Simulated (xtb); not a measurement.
F$_{3}$OSi, charge -1, singlet, from a rough starting geometry (a state made from the parent by changing its charge); GFN2-xTB run with xtb.

xtb was given this input:
```
$ xtb mol.xyz --gfn 2 --chrg -1 --opt vtight --json

# file mol.xyz
5

O      1.66116293    -0.22212611     0.18785990
Si     0.20030681     0.01943240     0.03030628
F     -0.45163933     1.43809293    -0.31959230
F     -0.84129105    -0.42351611     1.24789820
F     -0.57425530    -0.88122353    -1.18223039
```

The log (banner, timings and long lists left out):

```
   ID    Z sym.   atoms
    1    8 O      1
    2   14 Si     2
    3    9 F      3-5

           -------------------------------------------------
          |                Calculation Setup                |
           -------------------------------------------------

           -------------------------------------------------
          |                 G F N 2 - x T B                 |
           -------------------------------------------------

          ...................................................
          :                      SETUP                      :
          :.................................................:
          :  # basis functions                  26          :
          :  # atomic orbitals                  25          :
          :  # shells                           11          :
          :  # electrons                        32          :
          :  max. iterations                   250          :
          :  Hamiltonian                  GFN2-xTB          :
          :  restarted?                      false          :
          :  GBSA solvation                  false          :
          :  PC potential                    false          :
          :  electronic temp.          300.0000000     K    :
          :  accuracy                    1.0000000          :
          :  -> integral cutoff          0.2500000E+02      :
          :  -> integral neglect         0.1000000E-07      :
          :  -> SCF convergence          0.1000000E-05 Eh   :
          :  -> wf. convergence          0.1000000E-03 e    :
          :  Broyden damping             0.4000000          :
          :  net charge                         -1          :
          :  unpaired electrons                  0          :
          ...................................................

 iter      E             dE          RMSdq      gap      omega  full diag
   1    -20.4808237 -0.204808E+02  0.101E+01   10.97       0.0  T
   2    -20.5371871 -0.563633E-01  0.785E+00    9.17       1.0  T
   3    -20.5395561 -0.236904E-02  0.385E+00    9.53       1.0  T
   4    -20.5364993  0.305675E-02  0.182E+00    8.91       1.0  T
   5    -20.5414583 -0.495898E-02  0.578E-01    9.65       1.0  T
   6    -20.5428353 -0.137696E-02  0.313E-01    9.34       1.0  T
   7    -20.5429073 -0.720597E-04  0.153E-01    9.46       1.0  T
   8    -20.5429695 -0.621185E-04  0.728E-03    9.41       6.1  T
   9    -20.5429695 -0.415862E-07  0.222E-03    9.41      20.2  T
  10    -20.5429695 -0.177585E-08  0.148E-03    9.41      30.2  T
  11    -20.5429695 -0.552309E-08  0.646E-04    9.41      69.2  T
  12    -20.5429695 -0.120066E-08  0.125E-05    9.41    3572.2  T

   *** convergence criteria satisfied after 12 iterations ***

         :::::::::::::::::::::::::::::::::::::::::::::::::::::
         ::                     SUMMARY                     ::
         :::::::::::::::::::::::::::::::::::::::::::::::::::::
         :: total energy             -20.475797316487 Eh    ::
         :: gradient norm              0.078617651675 Eh/a0 ::
         :: HOMO-LUMO gap              9.409957981774 eV    ::
         ::.................................................::
         :: SCC energy               -20.542969285787 Eh    ::
         :: -> isotropic ES            0.213556924768 Eh    ::
         :: -> anisotropic ES         -0.002226974683 Eh    ::
         :: -> anisotropic XC         -0.008903213045 Eh    ::
         :: -> dispersion             -0.002734038008 Eh    ::
         :: repulsion energy           0.067171969300 Eh    ::
         :: add. restraining           0.000000000000 Eh    ::
         :: total charge              -1.000000000000 e     ::
         :::::::::::::::::::::::::::::::::::::::::::::::::::::

      -----------------------------------------------------------
     |                   =====================                   |
     |                        A N C O P T                        |
     |                   =====================                   |
     |               Approximate Normal Coordinate               |
     |                Rational Function Optimizer                |
      -----------------------------------------------------------
      -----------------------------------------------------------
     |                   =====================                   |
     |                        A N C O P T                        |
     |                   =====================                   |
     |               Approximate Normal Coordinate               |
     |                Rational Function Optimizer                |
      -----------------------------------------------------------

          ...................................................
          :                      SETUP                      :
          :.................................................:
          :   optimization level         verytight          :
          :   max. optcycles                   200          :
          :   ANC micro-cycles                  20          :
          :   degrees of freedom                 9          :
          :.................................................:
          :   RF solver                   davidson          :
          :   write xtbopt.log                true          :
          :   linear?                        false          :
          :   energy convergence         0.1000000E-06 Eh   :
          :   grad. convergence          0.2000000E-03 Eh/α :
          :   maxmium RF displ.          1.0000000          :
          :   Hlow (freq-cutoff)         0.1000000E-01      :
          :   Hmax (freq-cutoff)         5.0000000          :
          :   S6 in model hess.         20.0000000          :
          ...................................................

generating ANC from exact Hessian ...
Using Lindh-Hessian (1995)
 Shifting diagonal of input Hessian by    0.0000000000000000
 Lowest  eigenvalues of input Hessian
[...]
 * total energy  :   -20.4757973 Eh     change       -0.2486900E-13 Eh
 * total energy  :   -20.4780551 Eh     change       -0.2257757E-02 Eh
 * total energy  :   -20.4794806 Eh     change       -0.1425502E-02 Eh
 * total energy  :   -20.4796466 Eh     change       -0.1660107E-03 Eh
 * total energy  :   -20.4797477 Eh     change       -0.1011533E-03 Eh
 * total energy  :   -20.4797752 Eh     change       -0.2743233E-04 Eh
 * total energy  :   -20.4797937 Eh     change       -0.1852168E-04 Eh
 * total energy  :   -20.4797995 Eh     change       -0.5806053E-05 Eh
 * total energy  :   -20.4798005 Eh     change       -0.1041226E-05 Eh
 * total energy  :   -20.4798008 Eh     change       -0.2233005E-06 Eh
 * total energy  :   -20.4798008 Eh     change       -0.6811408E-07 Eh
   *** GEOMETRY OPTIMIZATION CONVERGED AFTER 11 ITERATIONS ***
[...]
          :  -> wf. convergence          0.1000000E-03 e    :
          :  Broyden damping             0.4000000          :
          :  net charge                         -1          :
          :  unpaired electrons                  0          :
          ...................................................

 iter      E             dE          RMSdq      gap      omega  full diag
   1    -20.5416373 -0.205416E+02  0.187E-05    9.64       0.0  T
   2    -20.5416373 -0.497380E-13  0.119E-05    9.64    3767.4  T
   3    -20.5416373 -0.106581E-13  0.603E-06    9.64    7418.8  T

   *** convergence criteria satisfied after 3 iterations ***

         :::::::::::::::::::::::::::::::::::::::::::::::::::::
         ::                     SUMMARY                     ::
         :::::::::::::::::::::::::::::::::::::::::::::::::::::
         :: total energy             -20.479800832130 Eh    ::
         :: gradient norm              0.000058323163 Eh/a0 ::
         :: HOMO-LUMO gap              9.635897748672 eV    ::
         ::.................................................::
         :: SCC energy               -20.541637053785 Eh    ::
         :: -> isotropic ES            0.213514236449 Eh    ::
         :: -> anisotropic ES         -0.001920966179 Eh    ::
         :: -> anisotropic XC         -0.009121520267 Eh    ::
         :: -> dispersion             -0.002737089493 Eh    ::
         :: repulsion energy           0.061836221655 Eh    ::
         :: add. restraining           0.000000000000 Eh    ::
         :: total charge              -1.000000000000 e     ::
         :::::::::::::::::::::::::::::::::::::::::::::::::::::

           -------------------------------------------------
          |                Property Printout                |
           -------------------------------------------------

    * Orbital Energies and Occupations

         #    Occupation            Energy/Eh            Energy/eV
      -------------------------------------------------------------
         1        2.0000           -0.6756609             -18.3857
       ...           ...                  ...                  ...
         4        2.0000           -0.4713207             -12.8253
         5        2.0000           -0.3777930             -10.2803
         6        2.0000           -0.3214301              -8.7466
         7        2.0000           -0.3214274              -8.7465
         8        2.0000           -0.3144339              -8.5562
         9        2.0000           -0.3011569              -8.1949
        10        2.0000           -0.3011547              -8.1948
        11        2.0000           -0.2928512              -7.9689
        12        2.0000           -0.2915945              -7.9347
        13        2.0000           -0.2915905              -7.9346
        14        2.0000           -0.2619621              -7.1284
        15        2.0000           -0.2278106              -6.1990
        16        2.0000           -0.2278053              -6.1989 (HOMO)
        17                          0.1263074               3.4370 (LUMO)
        18                          0.1263277               3.4376
        19                          0.1971026               5.3634
        20                          0.3176977               8.6450
        21                          0.3177975               8.6477
        22                          0.5341357              14.5346
        23                          1.1186305              30.4395
        24                          1.1187105              30.4417
        25                          1.1837336              32.2110
      -------------------------------------------------------------
                  HL-Gap            0.3541127 Eh            9.6359 eV
             Fermi-level           -0.0507489 Eh           -1.3809 eV

     #   Z          covCN         q      C6AA      α(0)
     1   8 O        0.771    -0.558    25.147     6.721
     2  14 Si       2.885     0.652   166.456    28.285
     3   9 F        0.705    -0.365    13.098     4.273
     4   9 F        0.705    -0.365    13.098     4.273
     5   9 F        0.705    -0.365    13.098     4.273

 Mol. C6AA /au·bohr⁶  :        773.675163
 Mol. C8AA /au·bohr⁸  :      29243.958726
 Mol. α(0) /au        :         47.826745

Wiberg/Mayer (AO) data.
largest (>0.10) Wiberg bond orders for each atom

 ---------------------------------------------------------------------------
     #   Z sym  total        # sym  WBO       # sym  WBO       # sym  WBO
 ---------------------------------------------------------------------------
     1   8 O    2.060 --     2 Si   1.900
     2  14 Si   4.636 --     1 O    1.900     5 F    0.912     3 F    0.912
                             4 F    0.912
     3   9 F    1.034 --     2 Si   0.912
     4   9 F    1.034 --     2 Si   0.912
     5   9 F    1.034 --     2 Si   0.912
 ---------------------------------------------------------------------------

Topologies differ in total number of bonds
Writing topology from bond orders to xtbtopo.mol

molecular dipole:
                 x           y           z       tot (Debye)
 q only:       -0.276       0.056      -0.021
   full:       -0.731       0.106      -0.078       1.887
molecular quadrupole (traceless):
                xx          xy          yy          xz          yz          zz
 q only:       -3.056       0.514       1.535      -0.572       0.064       1.521
  q+dip:       -3.422       0.592       1.716      -0.632       0.073       1.706
   full:       -5.272       0.896       2.647      -0.982       0.111       2.626

optimized geometry written to: xtbopt.xyz

           -------------------------------------------------
          | TOTAL ENERGY              -20.479800832130 Eh   |
          | GRADIENT NORM               0.000058323163 Eh/α |
          | HOMO-LUMO GAP               9.635897748672 eV   |
           -------------------------------------------------

normal termination of xtb
```
